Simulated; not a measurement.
Program: an electronic-structure code.

input.yaml

```yaml
crystal:
  periodic: [false, false, false]
  atoms:
    - { symbol: C, position_ang: [1.741648, -0.826045, 1.372516] }
    - { symbol: C, position_ang: [0.678821, -1.022666, 0.795867] }
    - { symbol: C, position_ang: [-0.567023, -1.102466, 0.064039] }
    - { symbol: O, position_ang: [-1.15402, -2.323761, 0.164313] }
    - { symbol: "N", position_ang: [-1.108042, -0.16176, -0.620348] }
    - { symbol: Sn, position_ang: [-0.206638, 1.713174, -0.774444] }
    - { symbol: H, position_ang: [2.679787, -0.671647, 1.888102] }
    - { symbol: H, position_ang: [-1.97528, -2.236667, -0.370423] }
    - { symbol: H, position_ang: [-0.073781, 2.422778, 0.797078] }
    - { symbol: H, position_ang: [1.343962, 1.549954, -1.522532] }
    - { symbol: H, position_ang: [-1.293934, 2.602207, -1.773368] }
basis:
  gaussian: { orbitals: def2-SVP }
hamiltonian:
  xc: pbe
  dispersion: d4
neb:
  order_check: false
  images: 4
  f_tol: 0.03
  max_iterations: 8
  climbing: false
  final_atoms:
    - { symbol: C, position_ang: [2.09581363, -1.76017282, 1.92025557] }
    - { symbol: C, position_ang: [1.2335481, -1.25508575, 1.2148364] }
    - { symbol: C, position_ang: [0.23543219, -0.62056223, 0.37742445] }
    - { symbol: O, position_ang: [-0.78314939, -1.49453819, 0.10285505] }
    - { symbol: "N", position_ang: [0.39434441, 0.59423165, 0.00871268] }
    - { symbol: Sn, position_ang: [-0.89570625, 1.7012318, -1.19055289] }
    - { symbol: H, position_ang: [2.86118574, -2.20169587, 2.54367563] }
    - { symbol: H, position_ang: [-1.43293708, -1.02870897, -0.46294894] }
    - { symbol: H, position_ang: [-1.08757733, 0.93052162, -2.7333778] }
    - { symbol: H, position_ang: [-2.4414181, 1.85560983, -0.4183564] }
  initial_path: idpp
```

Run as:

```bash
$ dft run input.yaml --threads 2 --pin off --max-ram 3072MiB --backend cpu --events-out ev --progress --plain --runs-dir out
```

Question: What does the program answer?

Answer: The program refused the input.

```
Error: invalid value for `neb.final_atoms`: lists 10 atoms but crystal.atoms has 11 — the final endpoint must contain the same atoms in the same order
```

The PBE-D4/def2-SVP path search behind this (11 atoms in its input) lasted 0.02 s of wall time on 2 threads of Intel Xeon Platinum 8488C (Sapphire Rapids). The host was shared with other jobs. The program was a development build.
